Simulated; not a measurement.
Computed with frozen-core CCSD(T)/cc-pVTZ // r2SCAN-D4/def2-TZVP run with an electronic-structure code.

Input:
```yaml
crystal:
  periodic: [false, false, false]
  atoms:
    - { symbol: C, position_ang: [-1.428608, 0.012572, -0.124935] }
    - { symbol: C, position_ang: [-0.211508, -0.038145, 0.559515] }
    - { symbol: C, position_ang: [1.008021, 0.061264, 0.003363] }
    - { symbol: N, position_ang: [2.093498, 0.375681, -0.456663] }
    - { symbol: H, position_ang: [-1.467366, 0.177208, -1.192651] }
    - { symbol: H, position_ang: [-2.35553, -0.111544, 0.414796] }
    - { symbol: H, position_ang: [-0.207256, -0.211416, 1.633332] }
    - { symbol: H, position_ang: [2.685702, -0.374298, -0.824691] }
basis:
  gaussian: { orbitals: cc-pVTZ }
correlation:
  method: ccsd_t
magnetization:
  spin_polarized: true
  initial_magnetization: 1
```

Output:

```
Functional definition: HF
1014 factors; integrals over basis functions are off by at most 1.2e-3 eV
mean field evaluation 1: about -4632.5700 eV, gradient 2.2e1 eV
mean field evaluation 2: about -4632.5742 eV, gradient 2.2e1 eV
mean field evaluation 4: about -4635.4227 eV, gradient 3.7e0 eV
mean field evaluation 8: about -4635.7138 eV, gradient 3.3e-1 eV
mean field evaluation 16: about -4635.7238 eV, gradient 2.3e-6 eV
mean field evaluation 32: about -4635.6274 eV, gradient 9.6e-1 eV
mean field evaluation 64: about -4630.1711 eV, gradient 3.5e-1 eV
mean field -4635.72383177 eV, -170.3597086110 hartree, gradient 2.3e-6 eV, S^2 0.921825; 3 other end points of the search recorded, 0 dependent functions left out
determinant -4635.72383177 eV, -170.3597086110 hartree, with singles and doubles -4654.30529317 eV, -171.0425647227 hartree
determinant -4632.89681178 eV, -170.2558175425 hartree, with singles and doubles -4651.75656237 eV, -170.9489005932 hartree
4 core orbitals not correlated
reference -4635.72383177 eV, -170.3597086110 hartree; 11, 10 occupied and 161, 162 virtual orbitals, 1014 factors
second order -17.43308059 eV of doubles, -0.00000000 eV of singles
cycle   1  -18.35603497 eV  change    -1.4e0 eV  update   2.5e-2
cycle   2  -18.40524021 eV  change   -4.9e-2 eV  update   5.9e-3
cycle   3  -18.40184582 eV  change    3.4e-3 eV  update   3.0e-3
cycle   4  -18.40496407 eV  change   -3.1e-3 eV  update   1.4e-3
cycle   5  -18.40666814 eV  change   -1.7e-3 eV  update   7.4e-4
cycle   6  -18.40749534 eV  change   -8.3e-4 eV  update   3.1e-4
cycle   7  -18.40783475 eV  change   -3.4e-4 eV  update   1.3e-4
cycle   8  -18.40793798 eV  change   -1.0e-4 eV  update   7.6e-5
cycle   9  -18.40789322 eV  change    4.5e-5 eV  update   4.2e-5
cycle  10  -18.40786099 eV  change    3.2e-5 eV  update   2.1e-5
cycle  11  -18.40786320 eV  change   -2.2e-6 eV  update   7.9e-6
perturbative correction -0.89517878 eV, -0.0328972135 hartree
Total energy: -4655.02687375 eV, -171.0690823197 hartree
```

Cost: roughly 4 core-minutes.
